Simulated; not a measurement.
Consider the redistribution: `[SiH3][N]([SiH3])[Zn][N]([SiH3])[SiH3]` + `[CH3][Mg][OH]` → `[CH3][Zn][N]([SiH3])[SiH3]` + `[OH][Mg][N]([SiH3])[SiH3]`.

Gas-phase electronic energies from the program, PBE0-D4/def2-TZVP geometries. CBS: MP2 limit from def2 TZ/QZ plus the TZ coupled-cluster correction, frozen cores. Functionals use def2-TZVPP. For Mg outer-core shells are correlated without core-valence functions, which leaves a few kJ/mol of doubt a bond. Scalar relativity is left out up to krypton. One conformer a species, not always the lowest.

`[SiH3][N]([SiH3])[Zn][N]([SiH3])[SiH3]`:

```xyz
19

Si    2.567    0.789   -1.433
N     1.794    0.324    0.036
Si    2.616    0.148    1.540
Zn    0.000   -0.001   -0.002
N    -1.793   -0.325   -0.039
Si   -2.322   -1.948   -0.281
Si   -2.862    1.011    0.173
H     3.182    2.142   -1.335
H     3.642   -0.166   -1.822
H     1.543    0.816   -2.516
H     1.627   -0.279    2.571
H     3.240    1.425    1.989
H     3.695   -0.877    1.469
H    -1.120   -2.816   -0.442
H    -3.115   -2.455    0.874
H    -3.168   -2.081   -1.499
H    -2.044    2.247    0.338
H    -3.722    0.853    1.379
H    -3.762    1.194   -1.000
```

`[CH3][Mg][OH]`:

```xyz
7

C     0.913    0.144    0.991
Mg   -0.483   -0.076   -0.526
O    -1.670   -0.263   -1.817
H     0.943    1.172    1.364
H     1.922   -0.106    0.648
H     0.689   -0.504    1.842
H    -2.314   -0.367   -2.503
```

`[CH3][Zn][N]([SiH3])[SiH3]`:

```xyz
14

C     2.830    0.097   -1.103
Zn    1.040    0.037   -0.404
N    -0.680   -0.023    0.266
Si   -1.639   -1.400   -0.100
Si   -1.221    1.303    1.215
H     3.026   -0.780   -1.724
H     3.560    0.113   -0.291
H     2.975    0.990   -1.715
H    -2.877   -1.050   -0.854
H    -2.063   -2.142    1.123
H    -0.833   -2.330   -0.945
H    -0.123    2.311    1.292
H    -1.575    0.903    2.608
H    -2.419    1.971    0.631
```

`[OH][Mg][N]([SiH3])[SiH3]`:

Cartesian coordinates in Å:
```
O 1.196 1.807 2.685
Mg 0.568 0.884 1.331
N -0.066 -0.113 -0.179
Si 0.220 -1.799 -0.175
Si -0.869 0.758 -1.413
H 1.321 2.249 3.512
H -1.029 -2.615 -0.198
H 1.072 -2.263 -1.307
H 0.945 -2.122 1.097
H -0.894 2.198 -0.996
H -2.281 0.328 -1.623
H -0.184 0.687 -2.735
```

Question: Is it downhill or uphill in electronic energy at CCSD(T)/CBS, and by how much? (Estimate.)

Answer: the program gave: Downhill: ΔE = -13.6 kcal/mol.

Question: What do these levels give: PBE0-D4, CAM-B3LYP-D4, r2SCANh, CAM-B3LYP, LC-ωPBE, HF/def2-TZVPP? (Best estimate.)

Answer: The calculation gave: PBE0-D4 -13.7, CAM-B3LYP-D4 -13.0, r2SCANh -15.0, CAM-B3LYP -13.9, LC-ωPBE -14.3, HF/def2-TZVPP -13.5 kcal/mol.

Largest T1 diagnostic among the species: 0.014.

Leaving LDA and LC-ωPBE aside and taking each functional with its dispersion term where it has one, the values, not all of them listed here, spread over 1.7 kcal/mol, from r2SCAN-D4 to BLYP-D4. LDA lies +0.8 kcal/mol from PBE without D4. The D4 term adds +1.1 kcal/mol with B3LYP and +0.7 kcal/mol with PBE0; it sums over pairs of atoms, weighted by their polarisabilities, and B3LYP, whose exchange is more repulsive, gets the larger term.

B3LYP here is the variant with VWN-RPA as its local correlation; programs differ in this.

Wall times of runs on species here (7 to 19 atoms): BLYP-D4/def2-TZVPP single point (4 runs), 0.55 to 3.3 s each on 2 to 4 threads, plus one NVIDIA H100 GPU for 2 of the runs; PBE0-D4/def2-TZVPP single point (4 runs), 0.7 to 5.5 s each on 2 to 4 threads, plus one NVIDIA H100 GPU for 2 of the runs; r2SCAN-D4/def2-TZVPP single point (4 runs), 1.2 to 4.3 s each on 2 to 4 threads, plus one NVIDIA H100 GPU for 2 of the runs; B3LYP-D4/def2-TZVPP single point (4 runs), 0.9 to 4.5 s each on 2 to 4 threads, plus one NVIDIA H100 GPU for 2 of the runs; PBE0-D4/def2-TZVP relaxation (4 runs), 9.5 to 94 s each on 2 to 4 threads, plus one NVIDIA H100 GPU for 2 of the runs; PBE0-D4/def2-TZVP vibrational analysis (3 runs), 21 s to 2.1 min each on 2 to 4 threads, plus one NVIDIA H100 GPU for one of the runs. They ran on various AMD EPYC, Arm Neoverse and Intel Xeon processors. The hosts and some GPUs were shared, and the program was a development build.
